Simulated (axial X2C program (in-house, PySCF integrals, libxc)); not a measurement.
**ClCmCl⁺: the levels of the configuration f6 s1**

Computed with an axial X2C code built on PySCF integrals: two-component X2C with atomic mean-field Coulomb and Gaunt terms, basis Cl dyall-v3z, Cm dyall-v3z (cores contracted in-house). Orbitals come from Hartree–Fock averaged over the configuration Cm f6 s1; CI then distributes these electrons over the f, s shells of Cm.

Cl–Cm–Cl held linear, both bonds 2.419 Å (near the minimum of the configuration average).

Active spinors (ω > 0):

```csv
shell,ω,ε (eV),character
f,5/2,-14.79,100% Cm f
f,3/2,-14.59,99% Cm f
f,1/2,-14.23,93% Cm f
f,7/2,-13.54,100% Cm f
f,5/2,-13.39,100% Cm f
f,3/2,-13.11,97% Cm f
f,1/2,-12.81,"92% Cm f, 6% Cl p"
s,1/2,-9.54,"56% Cm s, 39% Cm d"
```

Lowest levels of this model:

```
  Ω  energy (cm⁻¹)     g∥  configuration
7/2              0  13.75        100% f7
5/2            175   9.82        100% f7
3/2            306   5.89        100% f7
1/2            377   1.96        100% f7
1/2          17364   2.27     100% f6 s1
```

g∥ is the magnitude of 2⟨Lz + ge Sz⟩ for the +Ω component.

(1) From Ω and g∥ of the lowest level, whose 2⟨Lz + ge Sz⟩ is positive, find ⟨Sz⟩ and ⟨Lz⟩ (ge = 2.0023).

Occupations of the active spinors in the lowest level by ω, shell by shell in order of energy: -7/2: 0.00; -5/2: 0.93 0.07; -3/2: 0.89 0.11; -1/2: 0.83 0.17 0.00; 1/2: 0.48 0.52 0.00; 3/2: 0.35 0.65; 5/2: 0.22 0.78; 7/2: 1.00. The leading determinant has weight 0.18 among 789.

This point took 11 s on 1 thread of Intel(R) Xeon(R) Platinum 8259CL CPU @ 2.50GHz (Skylake/Cascade Lake), on a shared host.

Dynamic correlation is missing, so gaps between terms are too wide and other configurations may lie lower; the lowest level listed is that of this model, not necessarily the ground state. The lowest levels belong to f7, not to the averaged configuration, so orbitals and distance suit them less well. At most 4 roots were kept for each Ω > 0 (twice that for Ω = 0) within 2.2 eV of the lowest, so higher up levels can be missing between those listed; levels with Ω > 0 are doubly degenerate and listed once, Ω = 0 levels singly. The molecule was held linear; bending was not examined.

## Answers

(1) Ω = ⟨Lz⟩ + ⟨Sz⟩ = 7/2 and ⟨Lz⟩ + ge⟨Sz⟩ = 6.875, so ⟨Sz⟩ = 3.37 and ⟨Lz⟩ = 0.13.
